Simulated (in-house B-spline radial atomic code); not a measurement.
Whole-atom quantities along the 54-electron series, configuration [Kr] 4d10 4f8. Breit and QED terms are first order and not part of the total energy; the density at the nucleus is averaged over the nuclear charge. Computed with an all-electron radial atomic-structure program (B-spline basis): Dirac-Hartree-Fock, average of the configuration, finite nuclei.

For ions that NIST doesn't list, the configuration is carried over from the isoelectronic series.

```tsv
ion	Z	E/Z² (Eh)	Σ<r²> (bohr²)	n(0)/Z³ (bohr⁻³)	Lamb diamagnetic shielding (ppm)	repulsion over attraction	Breit energy (eV)	self-energy (eV)	vacuum polarisation (eV)	Dirac less non-relativistic energy (Eh)
Po30+	84	-3.0883	4.8699	4.8597	11268	0.11072	711.66	628.47	-131.12	-1550.08
At31+	85	-3.1047	4.6818	5.096	11475.9	0.10936	741.95	659.63	-139.76	-1637.86
Rn32+	86	-3.1211	4.5045	5.2668	11686.1	0.10802	773.16	692.12	-148.77	-1729.35
Fr33+	87	-3.1375	4.337	5.515	11899.9	0.10669	805.42	726.07	-158.49	-1825.49
Ra34+	88	?	?	?	?	?	?	?	?	?
Ac35+	89	-3.1705	4.0289	6.0761	12337.7	0.10407	873.07	798.57	-179.88	-2031.53
Th36+	90	-3.1869	3.887	6.3079	12561.2	0.10278	908.46	837.25	-191.43	-2141.31
Pa37+	91	-3.2035	3.7523	6.6766	12789.5	0.10149	945.06	877.7	-204.04	-2256.9
U38+	92	-3.22	3.6244	6.9074	13020.1	0.10022	982.7	919.95	-217.02	-2376.76
Np39+	93	?	?	?	?	?	?	?	?	?
Pu40+	94	-3.2535	3.3871	7.6046	13495.6	0.097711	1061.71	1010.5	-246.12	-2634.35
Am41+	95	-3.2703	3.2769	7.9931	13740	0.096469	1103.09	1058.93	-262.13	-2772.04
Cm42+	96	-3.2873	3.1719	8.4963	13990.1	0.095229	1145.86	1109.6	-279.52	-2916.61
Bk43+	97	-3.3044	3.0716	8.9532	14244.3	0.094003	1189.91	1162.54	-297.81	-3067.19
Cf44+	98	?	?	?	?	?	?	?	?	?
Es45+	99	-3.3389	2.8845	9.9215	14768.3	0.091579	1282.2	1275.64	-338.04	-3388.79
Fm46+	100	-3.3563	2.797	10.432	15038.5	0.09038	1330.52	1336.07	-360.15	-3560.37
Md47+	101	-3.374	2.7133	11.012	15315.2	0.089185	1380.42	1399.36	-383.9	-3739.94
No48+	102	-3.3918	2.6331	11.631	15598.2	0.087997	1431.91	1465.65	-409.31	-3927.6
Lr49+	103	-3.4098	2.5562	12.231	15887.2	0.086819	1485	1535.14	-436.21	-4123.21
Rf50+	104	-3.428	2.4825	12.934	16184	0.085643	1539.85	1608.15	-465.27	-4328.14
Db51+	105	-3.4464	2.4117	13.688	16488.3	0.084471	1596.49	1684.94	-496.41	-4542.32
```

(1) Fill in the row of Ra34+.

(2) Fill in the row of Np39+.

(3) Fill in the row of Cf44+.

(4) With what power of Z does the column «self-energy (eV)» change over this range?

Answers

(1) E/Z² (Eh): -3.154; Σ<r²> (bohr²): 4.1788; n(0)/Z³ (bohr⁻³): 5.7668; Lamb diamagnetic shielding (ppm): 12116.9; repulsion over attraction: 0.10538; Breit energy (eV): 838.7; self-energy (eV): 761.52; vacuum polarisation (eV): -168.8; Dirac less non-relativistic energy (Eh): -1926.05.

(2) E/Z² (Eh): -3.2368; Σ<r²> (bohr²): 3.5028; n(0)/Z³ (bohr⁻³): 7.3423; Lamb diamagnetic shielding (ppm): 13256.7; repulsion over attraction: 0.098955; Breit energy (eV): 1021.67; self-energy (eV): 964.22; vacuum polarisation (eV): -231.4; Dirac less non-relativistic energy (Eh): -2503.34.

(3) E/Z² (Eh): -3.3216; Σ<r²> (bohr²): 2.9759; n(0)/Z³ (bohr⁻³): 9.4109; Lamb diamagnetic shielding (ppm): 14503.5; repulsion over attraction: 0.092788; Breit energy (eV): 1235.32; self-energy (eV): 1217.84; vacuum polarisation (eV): -317.23; Dirac less non-relativistic energy (Eh): -3224.36.

(4) A fit of the logarithm of its size against log Z from Z = 84 to 105 has slope 4.41. One-loop self-energy scales as Z⁴F(Zα), where F varies slowly.

Timing: 44 timed runs behind this took 0.05 to 1.6 s of wall time each (median 0.4 s), on one thread (processor not recorded).
